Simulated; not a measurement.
`CC[NH][GeH3]` + `[SiH3][AsH2]` → `CC[AsH][SiH3]` + `[NH2][GeH3]`  (substitution at a C–N bond)

Computed with an electronic-structure code on PBE0-D4/def2-TZVP structures; ΔE is electronic, products minus reactants. CBS: MP2 limit from def2 TZ/QZ plus the TZ coupled-cluster correction, frozen cores. DFT in def2-TZVPP. For As, Ge outer-core shells are correlated without core-valence functions, which leaves a few kJ/mol of doubt a bond. Scalar relativity is left out up to krypton. Each species was taken in one conformer, which may not be the lowest.

```csv
level,ΔE (kJ/mol),difference from CCSD(T)/CBS
LDA (SPW92),-25.9,11.8
BHLYP-D4,-33.1,4.6
LC-ωPBE,-32.5,5.2
RPA@PBE/def2-TZVPP,-34.4,3.3
CCSD/def2-SVP,-15.1,22.6
HF/def2-TZVPP,-27.6,10.1
SCS-MP2/def2-TZVPP,-39.7,-2.0
CCSD/def2-TZVPP,-35.8,1.9
SCS-MP2/def2-QZVPP,-39.9,-2.2
HF/CBS(def2),-27.1,10.6
CCSD(T)/CBS,-37.7,0
```

Largest T1 diagnostic among the species: 0.011.

Leaving LDA and LC-ωPBE aside and taking each functional with its dispersion term where it has one, the values, not all of them listed here, spread over 6.9 kJ/mol, from PBE-QIDH to CAM-B3LYP-D4. LDA lies +7.9 kJ/mol from PBE without D4. In def2-TZVPP, CCSD(T) changes the Hartree–Fock value by −9.8 kJ/mol (the triples alone add −1.5 kJ/mol) and MP2 changes it by −15.9 kJ/mol. At CCSD(T), def2-SVP lies +22.0 kJ/mol from the extrapolated value and def2-TZVPP +0.4 kJ/mol.

CCSD(T)/CBS has its own doubt, a few kJ/mol and more with outer-core shells, so smaller differences from it don't rank the levels.

Wall times of runs on species here (7 to 13 atoms): CCSD(T)/def2-SVP single point (4 runs), 0.9 to 8.5 s each on 2 to 4 threads, plus one NVIDIA H100 GPU for one of the runs; PBE0-D4/def2-TZVP vibrational analysis (4 runs), 34 s to 3.4 min each on 2 to 4 threads, plus one NVIDIA H100 GPU for one of the runs. They ran on various AMD EPYC and Arm Neoverse processors (where recorded). Some hosts and some GPUs were shared, and the program was a development build.
